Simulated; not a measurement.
The nitrogen ion N+, 6 electrons, occupied as [He] 2s2 2p2. All-electron calculation, scalar-relativistic Kohn-Sham, BLYP, spin-polarised, spherical densities, point nucleus; open shells are filled with parallel spins first. Program: a radial shooting solver on a logarithmic mesh with Libxc functionals.

Normalised radial functions P(r) = r R(r), r in bohr:

r         1s up  2s down
0.01342  0.4307   0.1033
0.01833  0.5683   0.1362
0.02504  0.7404   0.1771
0.03421  0.9483   0.2262
0.04674  1.1867   0.2816
0.06386  1.4391   0.3378
0.08724  1.6727   0.3841
0.1192   1.8365   0.4025
0.1628   1.8679   0.3677
0.2207   1.7218   0.2560
0.3015   1.3852   0.0438
0.4118   0.9302  -0.2560
0.5626   0.4913  -0.5843
0.7686   0.1885  -0.8388
1.05     0.0470  -0.9117
1.435    0.0065  -0.7688
1.96     0.0004  -0.4945
2.677    0.0000  -0.2312
3.658    0.0000  -0.0714
4.997    0.0000  -0.0125

1s up: eigenvalue -402.29 eV, 0 radial nodes, <r> = 0.230 bohr, 90 % of the charge inside 0.413 bohr. 2s down: eigenvalue -30.082 eV, 1 radial node at r = 0.317 bohr, <r> = 1.27 bohr, 90 % of the charge inside 2.02 bohr.

Time and hardware: the calculation behind this took 0.11 s on one thread (processor not recorded).
